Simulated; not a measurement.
A single point on `CC#[N+][AlH3-]`.

```yaml
crystal:
  periodic: [false, false, false]
  atoms:
    - {symbol: C, position_ang: [-0.999485, 1.544275, -1.216615]}
    - {symbol: C, position_ang: [-0.344544, 0.533473, -0.424361]}
    - {symbol: N, position_ang: [0.175329, -0.267746, 0.204018]}
    - {symbol: Al, position_ang: [1.099639, -1.682268, 1.317887]}
    - {symbol: H, position_ang: [-1.498882, 2.258542, -0.560028]}
    - {symbol: H, position_ang: [-1.738390, 1.077149, -1.869667]}
    - {symbol: H, position_ang: [-0.261072, 2.068992, -1.824979]}
    - {symbol: H, position_ang: [0.538134, -2.991143, 0.588623]}
    - {symbol: H, position_ang: [0.490976, -1.317101, 2.751959]}
    - {symbol: H, position_ang: [2.621295, -1.275272, 1.036162]}
basis:
  gaussian: {orbitals: def2-QZVPP}
correlation: {method: mp2}
```

```sh
$ dft run in.yaml --threads 2 --pin off --events-out ev --progress --plain
```

Shortened log:

```
Functional definition: HF
2478 factors; integrals over basis functions are off by at most 6.2e-4 eV
mean field evaluation 1: about -10219.0664 eV, gradient 3.3e1 eV
mean field evaluation 2: about -10219.1982 eV, gradient 3.3e1 eV
mean field evaluation 4: about -10222.2139 eV, gradient 5.1e0 eV
mean field evaluation 8: about -10222.3042 eV, gradient 2.7e-1 eV
mean field -10222.30450171 eV, -375.6627615109 hartree, gradient 1.3e-6 eV, S^2 0.000000; 0 other end points of the search recorded, 0 dependent functions left out
8 core orbitals not correlated: weight in the atoms' cores, before any rotation towards them, 1.000 or more for the frozen orbitals, at most 0.000 for the correlated occupied ones
reference -10222.30450171 eV, -375.6627615109 hartree; 11, 11 occupied and 402, 402 virtual orbitals, 2478 factors
second order -17.75355889 eV of doubles, -0.00000000 eV of singles
Total energy: -10240.05806059 eV, -376.3151927662 hartree
```

Hardware: 2 threads of a server CPU on a shared host. Wall time 13 s, peak host memory 1.9 GiB.
